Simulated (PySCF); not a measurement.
H$_{3}$Cl$_{2}$GaN, charge +1, singlet, at a GFN2-xTB geometry (such geometries of metal compounds can be far from the true shape). Base run: SVWN5/3-21G (PySCF).

Geometry (Å):
```xyz
7

Ga     0.0006     0.0288     0.0094
Cl     1.4113     0.9694    -1.1602
Cl    -1.4428     0.2735     1.4580
N      0.0494    -2.0922    -0.5067
H     -0.4762    -2.2794    -1.3685
H     -0.3618    -2.6760     0.2300
H      1.0080    -2.4211    -0.6680
```
Charge +1, spin multiplicity 1.
All else is at PySCF's defaults.
Base energy -2881.03835 Eh.

Variants of this job, named by their change:

```tsv
change	ΔE vs base (kcal/mol)	outcome
base	0.000	converged
reference = unrestricted	0.000	converged
charge = 1; multiplicity = 3; reference = restricted open-shell	-	not converged
charge = 2; multiplicity = 4	-	not converged
charge = 1; multiplicity = 3	-	not converged
charge = 0; multiplicity = 2; reference = restricted open-shell	-122.8	converged
charge = 0; multiplicity = 2	-122.9	converged
charge = 3; multiplicity = 1	-	not converged
charge = 2; multiplicity = 2	-	not converged
charge = 2; multiplicity = 4; reference = restricted open-shell	-	not converged
charge = 1; multiplicity = 5	-	not converged
charge = 1; multiplicity = 5; reference = restricted open-shell	-	not converged
```

Open shells are given as the SCF converged; they aren't shown to be the lowest states, and a large step between rows can be another state.

All states are at the same geometry, so the differences are vertical. Another spin state of an ion may lie lower. Anions depend strongly on diffuse functions, and one that lies above the neutral species isn't bound at this level. A row whose <S^2> is well above S(S+1) is a mixture of spin states.
